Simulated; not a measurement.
Reactions of `[F][Ge]([F])([F])[SeH]`.

Isolated molecules relaxed with PBE0-D4/def2-TZVP; ΔE leaves out vibrations. CCSD(T)/CBS adds triple-zeta CCSD(T) − MP2 to the extrapolated MP2 energy (def2 sets, frozen cores). This one scheme is used for every species, atoms too. DFT in def2-TZVPP. No spin–orbit coupling; open shells (•) take unrestricted orbitals. Spin–orbit coupling would lower the free atoms: a little for F; clearly for Ge, Se. Elements past krypton have def2 core potentials. For Ge, Se, Sn outer-core shells are correlated without core-valence functions, so the limit isn't a true one: a few kJ/mol of doubt a bond, and 10 to 20 or more in all where bonds break to atoms. Scalar relativity is left out up to krypton. Each species was taken in one conformer, which may not be the lowest.

```json
{"reaction": "`[F][Ge]([F])([F])[SeH]` + `[CH3][SnH3]` → `[CH3][SnH2][SeH]` + `[F][GeH]([F])[F]`", "ωB97X-V (eV)": "-0.27", "PBE0-D4 (eV)": "-0.27"}
{"reaction": "`[F][Ge]([F])([F])[SeH]` + HCl → `[F][Ge]([F])([Cl])[SeH]` + H–F", "ωB97X-V (eV)": "-0.03", "PBE0-D4 (eV)": "-0.14"}
{"reaction": "`[F][Ge]([F])([F])[SeH]` + `OPO` → `OP(O)[SeH]` + `[F][GeH]([F])[F]`", "ωB97X-V (eV)": "0.30", "PBE0-D4 (eV)": "0.23"}
{"reaction": "`[F][Ge]([F])([F])[SeH]` → 3 F• + Ge• + H• + Se•", "ωB97X-V (eV)": "21.16", "PBE0-D4 (eV)": "20.68"}
{"reaction": "`[F][Ge]([F])([F])[SeH]` + `C#C` → `C#C[SeH]` + `[F][GeH]([F])[F]`", "ωB97X-V (eV)": "0.97", "PBE0-D4 (eV)": "0.97"}
{"reaction": "`[F][Ge]([F])([F])[SeH]` + NH₃ → `[NH2][Ge]([F])([F])[F]` + H₂Se", "ωB97X-V (eV)": "0.32", "PBE0-D4 (eV)": "0.40"}
{"reaction": "`[F][Ge]([F])([F])[SeH]` + PH₃ → `P[SeH]` + `[F][GeH]([F])[F]`", "ωB97X-V (eV)": "0.41", "PBE0-D4 (eV)": "0.39"}
{"reaction": "`[F][Ge]([F])([F])[SeH]` + H–F → `[F][Ge]([F])([F])[F]` + H₂Se", "ωB97X-V (eV)": "0.04", "PBE0-D4 (eV)": "0.18"}
{"reaction": "`[F][Ge]([F])([F])[SeH]` + CH₃OH → `C[O][Ge]([F])([F])[SeH]` + H–F", "ωB97X-V (eV)": "0.21", "PBE0-D4 (eV)": "0.18"}
{"reaction": "`[F][Ge]([F])([F])[SeH]` + `N=C[SiH3]` → `N=C[SiH2][SeH]` + `[F][GeH]([F])[F]`", "ωB97X-V (eV)": "-0.11", "PBE0-D4 (eV)": "-0.13"}
```

(1) Give the CCSD(T)/CBS values in the same order. (Estimate.)

Largest T1 diagnostic: 0.013, for `OPO`.

Results:

(1) Computed: -0.37, -0.11, 0.26, 21.22, 1.01, 0.33, 0.39, 0.14, 0.11, -0.15 eV.

Wall-clock times of runs on species here (2 to 10 atoms): PBE0-D4/def2-TZVPP single point (21 runs), 0.15 to 5.5 s each on 2 to 4 threads, plus one NVIDIA H100 GPU for one of the runs; wB97X-V/def2-TZVPP single point (21 runs), 0.4 to 9 s each on 2 to 4 threads, plus one NVIDIA H100 GPU for one of the runs; CCSD(T)/def2-TZVPP single point (21 runs), 0.25 s to 2.9 min each on 2 to 4 threads, plus one NVIDIA H100 GPU for 2 of the runs; PBE0-D4/def2-TZVP vibrational analysis (19 runs), 1.2 s to 2.1 min each on 2 to 4 threads. They ran on various AMD EPYC, Arm Neoverse and Intel Xeon processors (where recorded). Some hosts and some GPUs were shared with other jobs. The program was a development build.
